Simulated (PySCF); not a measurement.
Isomers of C6H7N3. Method: TDDFT PBE0/def2-SVPD, vertical, gas phase, core orbitals frozen in the response in PySCF 2.14.0, density-fitted response routines. Geometries: GFN2-xTB; one conformer of each isolated species. Triplets are in the Tamm–Dancoff approximation. 'Strongest' means the level of largest summed f among the lowest 8 singlets; it needn't be the same kind of state in each.

Problem. Rank by computed lowest singlet excitation energy, lowest first.
A. `C(c1c(nnn1C)C)#C`
B. `C#CC1=NN(CC)N=C1`
C. `C=Cc1nncn1C=C`
D. `C=Cc1nnncc1C`
E. `C#Cc1nn(C)nc1C`

Solution. D (3.14 eV), C (4.37 eV), A (5.00 eV), E (5.53 eV), B (5.65 eV).

| SMILES | S1 (eV) | LUMO (eV) | strongest (eV) | HOMO (eV) | f (strongest) | gap (eV) | S1 mainly |
| --- | --- | --- | --- | --- | --- | --- | --- |
| C=Cc1nnncc1C | 3.14 | -2.20 | 5.34 | -6.80 | 0.21 | 4.60 | H→L (98%) |
| C=Cc1nncn1C=C | 4.37 | -1.59 | 5.32 | -7.00 | 0.29 | 5.41 | H-1→L (98%) |
| C#Cc1c(C)nnn1C | 5.00 | -1.03 | 5.31 | -6.99 | 0.22 | 5.96 | H-1→L (98%) |
| C#Cc1nn(C)nc1C | 5.53 | -0.65 | 5.53 | -6.93 | 0.30 | 6.28 | H→L (91%) |
| C#Cc1cnn(CC)n1 | 5.65 | -0.69 | 5.65 | -7.13 | 0.33 | 6.44 | H→L (90%) |

H and L stand for HOMO and LUMO.

- `C=Cc1nnncc1C`: Löwdin shares by element: HOMO nitrogen 86%, carbon 5% or more; LUMO carbon 48% or more, nitrogen 14% or more (atoms not listed hold the other 39%).
- `C=Cc1nncn1C=C`: Löwdin shares by element: HOMO carbon 50% or more, nitrogen 15% or more (atoms not listed hold the other 36%); LUMO carbon 51% or more (atoms not listed hold the other 49%).
- `C#Cc1c(C)nnn1C`: Löwdin shares by element: HOMO carbon 52% or more, nitrogen 18% or more (atoms not listed hold the other 30%); LUMO carbon 33% or more, nitrogen 30% or more (atoms not listed hold the other 37%).
- `C#Cc1nn(C)nc1C`: Löwdin shares by element: HOMO carbon 51% or more, nitrogen 17% or more (atoms not listed hold the other 33%); LUMO nitrogen 42% or more, carbon 28% or more (atoms not listed hold the other 30%).
- `C#Cc1cnn(CC)n1`: Löwdin shares by element: HOMO carbon 56% or more, nitrogen 15% or more (atoms not listed hold the other 30%); LUMO nitrogen 43% or more, carbon 26% or more (atoms not listed hold the other 30%).

Run times: 5 timed runs behind this (TDDFT PBE0/def2-SVPD; inputs of 16 atoms) needed 48 s to 2.5 min of wall time each (median 89 s), on one thread of Arm Neoverse N1 or Arm Neoverse V1 (where recorded). Some hosts were shared, so the times are rough.
